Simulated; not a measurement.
Lu VII, configuration [Kr] 4d10 4f13 5s2 5p3 5d1 (not the ground configuration). Method: scalar-relativistic Kohn-Sham, revPBE, spin-polarised, spherical densities, finite nucleus; open shells are filled with parallel spins first (spin-orbit coupling, left out, can overturn this in heavy ions); Fermi nuclear charge, rms radius 5.37 fm; computed with a radial shooting solver on a logarithmic mesh with Libxc functionals.

Normalised radial functions P(r) = r R(r), r in bohr:

| r | 5s down | 5p down | 5d up |
|---|---|---|---|
| 0.00165 | 0.0864 | 0.0036 | 0.0000 |
| 0.002183 | 0.1051 | 0.0057 | 0.0000 |
| 0.002911 | 0.1264 | 0.0093 | 0.0001 |
| 0.003852 | 0.1481 | 0.0147 | 0.0002 |
| 0.005138 | 0.1687 | 0.0236 | 0.0004 |
| 0.006798 | 0.1832 | 0.0369 | 0.0009 |
| 0.008995 | 0.1860 | 0.0569 | 0.0020 |
| 0.012 | 0.1678 | 0.0865 | 0.0042 |
| 0.01587 | 0.1204 | 0.1256 | 0.0086 |
| 0.021 | 0.0371 | 0.1736 | 0.0172 |
| 0.02801 | -0.0823 | 0.2246 | 0.0340 |
| 0.03706 | -0.2069 | 0.2582 | 0.0627 |
| 0.04904 | -0.2881 | 0.2465 | 0.1086 |
| 0.06541 | -0.2536 | 0.1524 | 0.1748 |
| 0.08654 | -0.0614 | -0.0303 | 0.2460 |
| 0.1154 | 0.2371 | -0.2556 | 0.2912 |
| 0.1527 | 0.4207 | -0.3716 | 0.2525 |
| 0.2021 | 0.2687 | -0.2338 | 0.0877 |
| 0.2695 | -0.2206 | 0.1643 | -0.1844 |
| 0.3566 | -0.6033 | 0.5147 | -0.4076 |
| 0.4718 | -0.4212 | 0.4565 | -0.4064 |
| 0.6293 | 0.3135 | -0.0947 | -0.0985 |
| 0.8327 | 0.9806 | -0.7397 | 0.3734 |
| 1.102 | 1.1124 | -1.0454 | 0.7803 |
| 1.469 | 0.7454 | -0.8705 | 0.9078 |
| 1.944 | 0.3145 | -0.4730 | 0.7037 |
| 2.593 | 0.0739 | -0.1540 | 0.3585 |
| 3.431 | 0.0090 | -0.0279 | 0.1148 |
| 4.54 | 0.0004 | -0.0023 | 0.0193 |

5s down: eigenvalue -139.12 eV, 4 radial nodes at r = 0.0231, 0.0921, 0.240, 0.564 bohr, <r> = 1.11 bohr, 90 % of the charge inside 1.58 bohr. 5p down (empty): eigenvalue -106.10 eV, 3 radial nodes at r = 0.0832, 0.242, 0.605 bohr, <r> = 1.26 bohr, 90 % of the charge inside 1.82 bohr. 5d up: eigenvalue -70.424 eV, 2 radial nodes at r = 0.223, 0.670 bohr, <r> = 1.59 bohr, 90 % of the charge inside 2.31 bohr.

Run time: the calculation behind this took 0.26 s on one thread (processor not recorded).
